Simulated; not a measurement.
V, configuration [Ar] 3d2.5 4s2 4f0.5 (fractional occupations, a model configuration).

Calculated with a radial shooting solver on a logarithmic mesh with Libxc functionals: non-relativistic Kohn-Sham, LDA (Slater exchange, Perdew-Wang correlation), spin-polarised, spherical densities, point nucleus; open shells are filled with parallel spins first.

Energy parts (hartree):
part                       energy
total                  -941.57235
kinetic                 940.29611
electron-nucleus      -2229.75945
Hartree                 390.62454
exchange-correlation    -42.73354

Orbitals (lengths in bohr, moments of r in powers of bohr; <r^-3> diverges for s and p1/2; r(max) is where P^2 peaks):
orbital  occ.  eigenvalue (hartree)      <r>   r(max)    <1/r>      <r^-3>
1s up       1             -195.4287  0.06718  0.04419    22.48           -
1s down     1             -195.4286  0.06718  0.04419    22.48           -
2s up       1             -22.04931   0.3121   0.2588    4.720           -
2s down     1             -22.01309   0.3117   0.2586    4.725           -
2p up       3             -18.66394   0.2757   0.2091    4.669       301.1
2p down     3             -18.63601   0.2753   0.2090    4.674       301.7
3s up       1              -2.77165   0.9535   0.8248    1.478           -
3s down     1              -2.68296   0.9556   0.8253    1.474           -
3p up       3              -1.85117    1.012   0.8437    1.359       36.50
3p down     3              -1.76447    1.016   0.8446    1.353       36.15
3d up     2.5              -0.42485    1.306   0.8669    1.022       2.876
3d down     0              -0.34798    1.367   0.8753   0.9939       2.740
4s up       1              -0.30007    3.036    2.580   0.4310           -
4s down     1              -0.27819    3.148    2.666   0.4130           -
4p up       0              -0.15260    3.825    3.177   0.3386       2.391
4p down     0              -0.14093    3.989    3.320   0.3219       2.067
4f up     0.5              -0.01092    26.54    25.42  0.04040  0.00008607
4f down     0              -0.00947    27.03    25.84  0.03977  0.00008299
5s up       0              -0.04029    9.712    7.601   0.1375           -
5s down     0              -0.03795    10.02    7.874   0.1332           -

The highest occupied level is 4f up at -0.297 eV. The configuration is held as typed, so some empty levels lie below it. Virial ratio -V/T = 2.00136. Summed over all electrons, <r^2> = 412.4 bohr^2, which gives a Langevin (diamagnetic) susceptibility term of -327 x 10^-6 cm^3/mol. The density falls to 0.001 e/bohr^3 at r = 4.52 bohr.

The run behind this took 0.25 s of wall time on one thread (processor not recorded).
